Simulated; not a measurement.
Values are calculated unless marked as measured or tabulated.
Task: The mean radii <r> (bohr) of the occupied orbitals of an atom or ion are listed with their occupations. Code: a radial shooting solver on a logarithmic mesh with Libxc functionals. Model: scalar-relativistic Kohn-Sham, r2SCAN, spin-polarised, spherical densities, finite nucleus; meta-GGA in the generalised Kohn-Sham scheme; Fermi nuclear charge, rms radius of each element as measured or else 0.836 A^(1/3) + 0.57 fm.

| orbital | occ. | <r> |
|---|---|---|
| 1s up | 1 | 0.01388 |
| 1s down | 1 | 0.01388 |
| 2s up | 1 | 0.05826 |
| 2s down | 1 | 0.05826 |
| 2p up | 3 | 0.05413 |
| 2p down | 3 | 0.05413 |
| 3s up | 1 | 0.1502 |
| 3s down | 1 | 0.1502 |
| 3p up | 3 | 0.1542 |
| 3p down | 3 | 0.1542 |
| 3d up | 5 | 0.1403 |
| 3d down | 5 | 0.1403 |
| 4s up | 1 | 0.3258 |
| 4s down | 1 | 0.3258 |
| 4p up | 3 | 0.3502 |
| 4p down | 3 | 0.3502 |
| 4d up | 5 | 0.3640 |
| 4d down | 5 | 0.3640 |
| 4f up | 7 | 0.3622 |
| 4f down | 7 | 0.3622 |
| 5s up | 1 | 0.6828 |
| 5s down | 1 | 0.6829 |
| 5p up | 3 | 0.7662 |
| 5p down | 3 | 0.7662 |
| 5d up | 5 | 0.8988 |
| 5d down | 5 | 0.8983 |
| 6s up | 1 | 1.462 |
| 6s down | 1 | 1.467 |
| 6p up | 3 | 1.727 |
| 6p down | 3 | 1.728 |
| 7p up | 2 | 3.760 |

Name the element and its charge. Open shells, if any, are filled with parallel spins first.

Result: Z = 91, protactinium, charge +3: Pa3+ in [Rn] 7p2. The 1s radius gives Z: for a bare nucleus <r> = (2 gamma + 1)/(2Z) with gamma = sqrt(1 - (Z/c)^2), 0.01371 bohr for Z = 91, and screening makes it slightly larger (0.01388 here). The occupations add up to 88, and the charge is Z minus that.

The calculation behind this needed 0.35 s (wall time) on one thread (processor not recorded).
